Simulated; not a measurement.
The numbers below are computed, except where a source is named.
Bk4+, 93 electrons, occupied as [Rn] 5f7 (the NIST ground configuration).

Code: a radial shooting solver on a logarithmic mesh with Libxc functionals. Model: scalar-relativistic Kohn-Sham, Wu-Cohen GGA, spin-unpolarised, spherical densities, point nucleus.

Energy parts (eV):
part                       energy
total                  -872737.97
kinetic                1054178.16
electron-nucleus      -2230761.99
Hartree                 317906.00
exchange-correlation    -14060.14

Orbitals (lengths in bohr, moments of r in powers of bohr):
orbital  occ.  eigenvalue (eV)   <1/r>      <r^2>
1s          2        -132408.6   136.1  0.0002238
2s          2        -25308.07   32.08   0.003322
2p          6        -20586.72   25.86   0.003069
3s          2        -6531.655   11.75    0.02131
3p          6        -5238.793   10.02    0.02340
3d         10        -4215.190   9.236    0.01958
4s          2        -1749.073   5.141    0.09722
4p          6        -1328.143   4.448     0.1154
4d         10        -938.6956   4.016     0.1250
4f         14        -537.4272   3.678     0.1203
5s          2        -432.8272   2.362     0.4023
5p          6        -299.1656   2.018     0.5163
5d         10        -167.7125   1.693     0.6992
6s          2         -97.6193   1.025      1.865
6p          6         -64.4528  0.8205      2.773
5f          7         -47.5852   1.180      1.471
6d          0         -34.5457  0.5826      5.285
7s          0         -32.7610  0.4533      8.794
7p          0         -24.4683  0.3705      13.05

The highest occupied level is 5f at -47.585 eV. Summed over all electrons, <r^2> = 45.78 bohr^2, which gives a Langevin (diamagnetic) susceptibility term of -36.3 x 10^-6 cm^3/mol.

The run behind this took 0.23 s of wall time on one thread (processor not recorded).
